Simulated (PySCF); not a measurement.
H$_{4}$Al$_{2}$Cl$_{4}$N$_{2}$, singlet, at a GFN2-xTB geometry (such geometries of metal compounds can be far from the true shape); CAMB3LYP/STO-3G (PySCF).

PySCF was given this input:
```python
from pyscf import gto, scf, dft

mol = gto.M(
    atom='''
Al    1.403608   -0.050997   -0.003511
Al   -1.403457    0.051113    0.020575
N     0.050925    1.390021    0.042111
H     0.067377    2.029498   -0.751440
H     0.079508    1.979804    0.872981
Cl    2.369817   -0.073365    1.780200
Cl    2.225934   -0.094072   -1.856412
N    -0.050006   -1.389312    0.061930
H    -0.080389   -2.039535   -0.722424
H    -0.063846   -1.967721    0.901130
Cl   -2.338028    0.097887    1.820595
Cl   -2.258372    0.069049   -1.817935
''',
    basis='sto-3g',
    charge=0,
    spin=0,
    verbose=4,
    symmetry=True,
)

mf = dft.RKS(mol)
mf.xc = 'camb3lyp'
mf.irrep_nelec = {'A1': 44, 'A2': 10, 'B1': 40, 'B2': 18}
mf.kernel()
mf.analyze()
```

Problem. Write the output that PySCF gives for this input, abridged.

Solution. 
```
PySCF version 2.14.0

[INPUT] verbose = 4
[INPUT] num. atoms = 12
[INPUT] num. electrons = 112
[INPUT] charge = 0
[INPUT] spin (= nelec alpha-beta = 2S) = 0
[INPUT] symmetry True subgroup None
[INPUT] Mole.unit = angstrom
[INPUT] Symbol           X                Y                Z      unit          X                Y                Z       unit  Magmom
[INPUT]  1 Al     1.403608000000  -0.050997000000  -0.003511000000 AA    2.652434706249  -0.096370363174  -0.006634828423 Bohr   0.0
[INPUT]  2 Al    -1.403457000000   0.051113000000   0.020575000000 AA   -2.652149357604   0.096589571405   0.038881115013 Bohr   0.0
[INPUT]  3 N      0.050925000000   1.390021000000   0.042111000000 AA    0.096234302893   2.626758997394   0.079578256832 Bohr   0.0
[INPUT]  4 H      0.067377000000   2.029498000000  -0.751440000000 AA    0.127324077095   3.835195390353  -1.420015799043 Bohr   0.0
[INPUT]  5 H      0.079508000000   1.979804000000   0.872981000000 AA    0.150248344712   3.741287340318   1.649695001949 Bohr   0.0
[INPUT]  6 Cl     2.369817000000  -0.073365000000   1.780200000000 AA    4.478305095338  -0.138639757129   3.364090446951 Bohr   0.0
[INPUT]  7 Cl     2.225934000000  -0.094072000000  -1.856412000000 AA    4.206405631358  -0.177770315990  -3.508110254356 Bohr   0.0
[INPUT]  8 N     -0.050006000000  -1.389312000000   0.061930000000 AA   -0.094497644585  -2.625419181572   0.117030738894 Bohr   0.0
[INPUT]  9 H     -0.080389000000  -2.039535000000  -0.722424000000 AA   -0.151913193428  -3.854162571465  -1.365183505813 Bohr   0.0
[INPUT] 10 H     -0.063846000000  -1.967721000000   0.901130000000 AA   -0.120651454149  -3.718453779555   1.702888902629 Bohr   0.0
[INPUT] 11 Cl    -2.338028000000   0.097887000000   1.820595000000 AA   -4.418232591565   0.184979621155   3.440425933753 Bohr   0.0
[INPUT] 12 Cl    -2.258372000000   0.069049000000  -1.817935000000 AA   -4.267704567386   0.130483699175  -3.435399262261 Bohr   0.0

nuclear repulsion = 922.031855030093
point group symmetry = C2v
symmetry origin: [ 2.19343211e-07 -1.98254112e-17 -3.03705984e-07]
symmetry axis x: [ 0.99930232 -0.03635055 -0.00857418]
symmetry axis y: [-0.03628991 -0.9993159   0.00712588]
symmetry axis z: [0.00882734 0.00680975 0.99993785]
num. orbitals of irrep A1 = 27
num. orbitals of irrep A2 = 7
num. orbitals of irrep B1 = 22
num. orbitals of irrep B2 = 12
number of shells = 40
number of NR pGTOs = 204
number of NR cGTOs = 68
basis = sto-3g
ecp = {}

******** <class 'pyscf.dft.rks_symm.SymAdaptedRKS'> ********
method = SymAdaptedRKS
initial guess = minao
damping factor = 0
level_shift factor = 0
DIIS = <class 'pyscf.scf.diis.CDIIS'>
diis_start_cycle = 1
diis_space = 8
diis_damp = 0
SCF conv_tol = 1e-09
SCF conv_tol_grad = None
SCF max_cycles = 50
direct_scf = True
direct_scf_tol = 1e-13
XC library pyscf.dft.libxc version 7.1.2
    S. Lehtola, C. Steigemann, M. J. T. Oliveira, and M. A. L. Marques,  SoftwareX 7, 1–5 (2018)
XC functionals = camb3lyp
    T. Yanai, D. P. Tew, and N. C. Handy,  Chem. Phys. Lett. 393, 51 (2004)
radial grids:
    Treutler-Ahlrichs [JCP 102, 346 (1995); DOI:10.1063/1.469408] (M4) radial grids

becke partition: Becke, JCP 88, 2547 (1988); DOI:10.1063/1.454033
pruning grids: <function nwchem_prune>
grids dens level: 3
symmetrized grids: True
atomic radii adjust function: <function treutler_atomic_radii_adjust>
small_rho_cutoff = 0
Freeze 112 electrons in irreps ['A1', 'A2', 'B1', 'B2']
    0 free electrons in irreps
Set gradient conv threshold to 3.16228e-05
Initial guess from minao.
tot grids = 180920
init E= -2410.0267350041
HOMO (B1) = 0.0052419318995644  LUMO (A2) = -0.474335084022035  gap/eV = -13.04996

WARN: A1 LUMO -0.0359708669483567 < system HOMO 0.0052419318995644

WARN: A2 LUMO -0.474335084022035 < system HOMO 0.0052419318995644

WARN: B1 HOMO 0.0052419318995644 > system LUMO -0.474335084022035

cycle= 1 E= -2409.61408251113  delta_E= 0.413  |g|= 0.434  |ddm|= 5.89
HOMO (B1) = 0.0727762268020701  LUMO (A2) = -0.225756351585564  gap/eV = -8.12349

WARN: A2 LUMO -0.225756351585564 < system HOMO 0.0727762268020701

WARN: B1 HOMO 0.0727762268020701 > system LUMO -0.225756351585564

cycle= 2 E= -2409.57174476309  delta_E= 0.0423  |g|= 0.763  |ddm|= 2.79
HOMO (B1) = 0.121198101078015  LUMO (A2) = -0.203871613506854  gap/eV = -8.84560

WARN: A2 LUMO -0.203871613506854 < system HOMO 0.121198101078015

WARN: B1 HOMO 0.121198101078015 > system LUMO -0.203871613506854

cycle= 3 E= -2409.79096866027  delta_E= -0.219  |g|= 0.163  |ddm|= 1.35
HOMO (B1) = 0.130297497524852  LUMO (A2) = -0.196142847160108  gap/eV = -8.88289

WARN: A2 LUMO -0.196142847160108 < system HOMO 0.130297497524852

WARN: B1 HOMO 0.130297497524852 > system LUMO -0.196142847160108

cycle= 4 E= -2409.78628310505  delta_E= 0.00469  |g|= 0.167  |ddm|= 0.764
HOMO (B1) = 0.131051125172936  LUMO (A2) = -0.196454962831537  gap/eV = -8.91189

WARN: A2 LUMO -0.196454962831537 < system HOMO 0.131051125172936

WARN: B1 HOMO 0.131051125172936 > system LUMO -0.196454962831537

cycle= 5 E= -2409.80298232919  delta_E= -0.0167  |g|= 0.0485  |ddm|= 0.521
HOMO (B1) = 0.132288026565773  LUMO (A2) = -0.19351521557728  gap/eV = -8.86556

WARN: A2 LUMO -0.19351521557728 < system HOMO 0.132288026565773

WARN: B1 HOMO 0.132288026565773 > system LUMO -0.19351521557728

cycle= 6 E= -2409.80377959579  delta_E= -0.000797  |g|= 0.0146  |ddm|= 0.0872
HOMO (B1) = 0.133697801628793  LUMO (A2) = -0.193063410682774  gap/eV = -8.89163

WARN: A2 LUMO -0.193063410682774 < system HOMO 0.133697801628793

WARN: B1 HOMO 0.133697801628793 > system LUMO -0.193063410682774

cycle= 7 E= -2409.80387268995  delta_E= -9.31e-05  |g|= 0.00243  |ddm|= 0.0476
HOMO (B1) = 0.133949586577337  LUMO (A2) = -0.193235663693711  gap/eV = -8.90316

WARN: A2 LUMO -0.193235663693711 < system HOMO 0.133949586577337

WARN: B1 HOMO 0.133949586577337 > system LUMO -0.193235663693711

cycle= 8 E= -2409.80387640997  delta_E= -3.72e-06  |g|= 0.000408  |ddm|= 0.0134
HOMO (B1) = 0.133977560759624  LUMO (A2) = -0.19319158222607  gap/eV = -8.90273

WARN: A2 LUMO -0.19319158222607 < system HOMO 0.133977560759624

WARN: B1 HOMO 0.133977560759624 > system LUMO -0.19319158222607

cycle= 9 E= -2409.80387649826  delta_E= -8.83e-08  |g|= 6.82e-05  |ddm|= 0.00204
HOMO (B1) = 0.133978324743116  LUMO (A2) = -0.193192519385431  gap/eV = -8.90277

WARN: A2 LUMO -0.193192519385431 < system HOMO 0.133978324743116

WARN: B1 HOMO 0.133978324743116 > system LUMO -0.193192519385431

cycle= 10 E= -2409.80387650121  delta_E= -2.95e-09  |g|= 1.87e-05  |ddm|= 0.000299
HOMO (B1) = 0.133977624529047  LUMO (A2) = -0.19319310506229  gap/eV = -8.90277

WARN: A2 LUMO -0.19319310506229 < system HOMO 0.133977624529047

WARN: B1 HOMO 0.133977624529047 > system LUMO -0.19319310506229

cycle= 11 E= -2409.80387650146  delta_E= -2.5e-10  |g|= 2.02e-06  |ddm|= 9.7e-05
HOMO (B1) = 0.133977651338489  LUMO (A2) = -0.193193034930866  gap/eV = -8.90277

WARN: A2 LUMO -0.193193034930866 < system HOMO 0.133977651338489

WARN: B1 HOMO 0.133977651338489 > system LUMO -0.193193034930866

Extra cycle  E= -2409.80387650146  delta_E= 3.64e-12  |g|= 2.86e-06  |ddm|= 1.72e-05
converged SCF energy = -2409.80387650146
**** SCF Summaries ****
Total Energy =                       -2409.803876501457580
Nuclear Repulsion Energy =             922.031855030093197
One-electron Energy =                -5182.182744297817408
Two-electron Energy =                 1850.347012766266516
Two-electron Coulomb Energy =         2015.961954275563585
DFT Exchange-Correlation Energy =     -165.614941509297012
HOMO-LUMO gap [eV] =                    -8.902767838503721
Wave-function symmetry = A1
occupancy for each irrep:     A1   A2   B1   B2
                              22    5   20    9
**** MO energy ****
MO #1 (B1 #1), energy= -100.447107307674 occ= 2
MO #2 (A1 #1), energy= -100.447106750968 occ= 2
MO #3 (B1 #2), energy= -100.446427451023 occ= 2
MO #4 (A1 #2), energy= -100.446426834771 occ= 2
MO #5 (B1 #3), energy= -55.4858685390584 occ= 2
MO #6 (A1 #3), energy= -55.4857991044071 occ= 2
MO #7 (A1 #4), energy= -14.2405607137489 occ= 2
MO #8 (B2 #1), energy= -14.2402973665437 occ= 2
MO #9 (B1 #4), energy= -9.26062630531439 occ= 2
MO #10 (A1 #5), energy= -9.26060383043649 occ= 2
MO #11 (B1 #5), energy= -9.26008180874166 occ= 2
MO #12 (A1 #6), energy= -9.26005818144162 occ= 2
MO #13 (B1 #6), energy= -7.03285355506322 occ= 2
MO #14 (A1 #7), energy= -7.03282292736104 occ= 2
MO #15 (B1 #7), energy= -7.03230440237167 occ= 2
MO #16 (A1 #8), energy= -7.03227677302214 occ= 2
MO #17 (B2 #2), energy= -7.0317683809578 occ= 2
MO #18 (A2 #1), energy= -7.03176649477753 occ= 2
MO #19 (B2 #3), energy= -7.03116624116126 occ= 2
MO #20 (A2 #2), energy= -7.03116283785868 occ= 2
MO #21 (B1 #8), energy= -7.02588915835774 occ= 2
MO #22 (A1 #9), energy= -7.02587140198196 occ= 2
MO #23 (B1 #9), energy= -7.02534817379473 occ= 2
MO #24 (A1 #10), energy= -7.02533979793886 occ= 2
MO #25 (B1 #10), energy= -4.03573447621472 occ= 2
MO #26 (A1 #11), energy= -4.03490283845666 occ= 2
MO #27 (B1 #11), energy= -2.52532162127086 occ= 2
MO #28 (A1 #12), energy= -2.5240684742624 occ= 2
MO #29 (B1 #12), energy= -2.52121377056118 occ= 2
MO #30 (A1 #13), energy= -2.51928970156377 occ= 2
MO #31 (A2 #3), energy= -2.51888271307698 occ= 2
MO #32 (B2 #4), energy= -2.51871488504007 occ= 2
MO #33 (A1 #14), energy= -0.955108929829305 occ= 2
MO #34 (B2 #5), energy= -0.939407847495012 occ= 2
MO #35 (B1 #13), energy= -0.813156854977559 occ= 2
MO #36 (A1 #15), energy= -0.810880895950505 occ= 2
MO #37 (A1 #16), energy= -0.801209764062138 occ= 2
MO #38 (B1 #14), energy= -0.799726545109724 occ= 2
MO #39 (A1 #17), energy= -0.568722559149306 occ= 2
MO #40 (B2 #6), energy= -0.561681415101782 occ= 2
MO #41 (A1 #18), energy= -0.542560425676147 occ= 2
MO #42 (B1 #15), energy= -0.443245649521855 occ= 2
MO #43 (B2 #7), energy= -0.420654717488726 occ= 2
MO #44 (A1 #19), energy= -0.386032475133714 occ= 2
MO #45 (A2 #4), energy= -0.369820159944893 occ= 2
MO #46 (B1 #16), energy= -0.356495432762824 occ= 2
MO #47 (A1 #20), energy= -0.355215477076716 occ= 2
MO #48 (B1 #17), energy= -0.337940208899071 occ= 2
MO #49 (A1 #21), energy= -0.312676849167072 occ= 2
MO #50 (A1 #22), energy= -0.302614733650495 occ= 2
MO #51 (B1 #18), energy= -0.301957691998755 occ= 2
MO #52 (B2 #8), energy= -0.298769663351196 occ= 2
MO #53 (B1 #19), energy= -0.298510538570314 occ= 2
MO #54 (B2 #9), energy= -0.297463991289244 occ= 2
MO #55 (A2 #5), energy= -0.293465773770052 occ= 2
MO #56 (B1 #20), energy= 0.133977651338489 occ= 2
MO #57 (A2 #6), energy= -0.193193034930866 occ= 0
MO #58 (A1 #23), energy= 0.206157574339142 occ= 0
MO #59 (B2 #10), energy= 0.334478152990774 occ= 0
MO #60 (A1 #24), energy= 0.341911768035162 occ= 0
MO #61 (A1 #25), energy= 0.367887394124571 occ= 0
MO #62 (A2 #7), energy= 0.386412367825534 occ= 0
MO #63 (B2 #11), energy= 0.421672051776655 occ= 0
MO #64 (B2 #12), energy= 0.441184142583147 occ= 0
 ** Mulliken pop on meta-lowdin orthogonal AOs  **
 ** Mulliken pop  **
 ** Mulliken atomic charges  **
charge of    0Al =      0.41673
charge of    1Al =      0.41673
charge of    2N =     -0.25782
charge of    3H =      0.15042
charge of    4H =      0.15019
charge of    5Cl =     -0.23129
charge of    6Cl =     -0.22822
charge of    7N =     -0.25782
charge of    8H =      0.15042
charge of    9H =      0.15019
charge of   10Cl =     -0.23129
charge of   11Cl =     -0.22822
Dipole moment(X, Y, Z, Debye):  0.00229,  0.00177,  0.25965
```
